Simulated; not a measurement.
Reactions of AlH$_{9}$N$_{2}$Si$_{2}$ (`[NH2][AlH][N]([SiH3])[SiH3]`).

Gas-phase electronic energies from the program, PBE0-D4/def2-TZVP geometries. CBS: MP2 limit from def2 TZ/QZ plus the TZ coupled-cluster correction, frozen cores. This one scheme is used for every species, atoms too. No spin–orbit coupling; open shells (•) take unrestricted orbitals. Spin–orbit coupling would lower the free atoms: a little for Al, Si. Each species was taken in one conformer, which may not be the lowest.

```
                                                                     reaction  CCSD(T)/CBS(def2) (kcal/mol)
 `[NH2][AlH][N]([SiH3])[SiH3]` + CH₃NH₂ → `C[NH][AlH][NH2]` + `[SiH3]N[SiH3]`                             ?
     `[NH2][AlH][N]([SiH3])[SiH3]` + HCl → `[SiH3][N]([SiH3])[AlH][Cl]` + NH₃                             ?
    `[NH2][AlH][N]([SiH3])[SiH3]` + CH₄ → `[CH3][AlH][N]([SiH3])[SiH3]` + NH₃                          23.4
    `[NH2][AlH][N]([SiH3])[SiH3]` + `BO` → `B[O][AlH][NH2]` + `[SiH3]N[SiH3]`                          -7.5
                    `[NH2][AlH][N]([SiH3])[SiH3]` → Al• + 9 H• + 2 N• + 2 Si•                             ?
     `[NH2][AlH][N]([SiH3])[SiH3]` + HCl → `[NH2][AlH][Cl]` + `[SiH3]N[SiH3]`                         -15.3
         `[NH2][AlH][N]([SiH3])[SiH3]` + H₂ → `[AlH2][N]([SiH3])[SiH3]` + NH₃                          18.4
   `[NH2][AlH][N]([SiH3])[SiH3]` + CH₃OH → `C[O][AlH][NH2]` + `[SiH3]N[SiH3]`                          -6.4
`[NH2][AlH][N]([SiH3])[SiH3]` + `CNC` → `C[N](C)[AlH][NH2]` + `[SiH3]N[SiH3]`                           5.1
           `[NH2][AlH][N]([SiH3])[SiH3]` → `[NH2][AlH]`• + `[SiH3][N][SiH3]`•                         119.9
```

(1) Fill in the missing values. (An estimate is asked.)

Largest T1 diagnostic: 0.018, for Al•.

Results:

(1) The calculation gave: `[NH2][AlH][N]([SiH3])[SiH3]` + CH₃NH₂ → `C[NH][AlH][NH2]` + `[SiH3]N[SiH3]`: +4.7 kcal/mol; `[NH2][AlH][N]([SiH3])[SiH3]` + HCl → `[SiH3][N]([SiH3])[AlH][Cl]` + NH₃: -18.1 kcal/mol; `[NH2][AlH][N]([SiH3])[SiH3]` → Al• + 9 H• + 2 N• + 2 Si•: +1077.6 kcal/mol.

Wall times of runs on species here (2 to 15 atoms): PBE0-D4/def2-TZVP relaxation (20 runs), 0.15 to 83 s each on 2 to 4 threads, plus one NVIDIA H100 GPU for 2 of the runs; PBE0-D4/def2-TZVP vibrational analysis (17 runs), 0.15 s to 3.1 min each on 2 to 4 threads, plus one NVIDIA H100 GPU for one of the runs. They ran on various AMD EPYC, Arm Neoverse and Intel Xeon processors (where recorded). Some hosts and some GPUs were shared with other jobs. The program was a development build.
